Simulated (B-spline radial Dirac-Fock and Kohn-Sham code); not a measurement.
## Ionisation of each subshell: Fm⁶⁶⁺

System: fermium as Fm⁶⁶⁺, [Ar] 3d10 4s2 4p4; nuclear rms radius 5.8852 fm (A = 257).

Input file task.json (cfg lists n, l and occupation; rrms is the nuclear radius in fm):

```json
{"items": [{
  "Z": 100,
  "q": 66,
  "cfg": [[1, 0, 2], [2, 0, 2], [2, 1, 6], [3, 0, 2], [3, 1, 6], [3, 2, 10], [4, 0, 2], [4, 1, 4]],
  "A": 257,
  "rrms": 5.8852,
  "do": ["binding"]
}]}
```

Run with: `python xray_run.py task.json out`

Model: Dirac-Fock energy differences between relaxed states, corrected for Breit and QED terms. Program: a radial finite-basis atomic code. Correlation and solid-state effects are left out. Energies are counted from the vacuum level. Subshells whose hole state is unreliable or did not converge are left out.

All terms are in eV, carry their sign (relaxation lowers the binding energy) and add up to the binding energy; ⟨r⟩ is the mean radius of the orbital in the initial state.

```
subshell  −ε (Koopmans)  relaxation    Gaunt  retardation      QED  binding energy  ⟨r⟩ (bohr)
       K       147261.5      -67.99  -717.49        70.11  -346.35        146199.8       0.012
      L1        31984.6      -25.38   -93.57         7.71   -60.92         31812.5       0.049
      L2        31062.2      -31.16  -153.49        13.16    -7.60         30883.1       0.039
      M1        11276.5       -5.34   -21.66         2.05   -14.78         11236.8       0.127
      M2        10866.7       -6.34   -34.09         2.56    -2.36         10826.4       0.119
      M4         8809.4       -6.54   -15.70         1.63     0.84          8789.6       0.118
      M5         8529.4       -5.83   -11.47         1.79     0.19          8514.0       0.123
      N1         5444.3       -0.65    -7.58         0.85    -5.00          5431.9       0.254
    N2,3         4927.8       -0.63    -8.54         1.68    -0.87          4919.5       0.276
```

For the deepest level, K (1s), the Breit terms make up -0.443 % of the binding energy, QED -0.237 % and orbital relaxation -0.047 %.

Spin-orbit splittings: 3d 275.6 eV.

Going to the tabulated ground configuration of the next ion removes an electron from N2,3 (4p), computed at 4919.5 eV. NIST lists 4760 ± 40 eV as the ionisation energy of this species (theoretical), -159.47 eV from the computed value. Where a p, d or f shell is open in either ion the computed value averages over both j values and all terms, while the table refers to the lowest levels; that difference holds spin-orbit splitting (largest in heavy or highly charged ions), term energies where several electrons share open shells, and correlation, and it can reach 10 % or more.
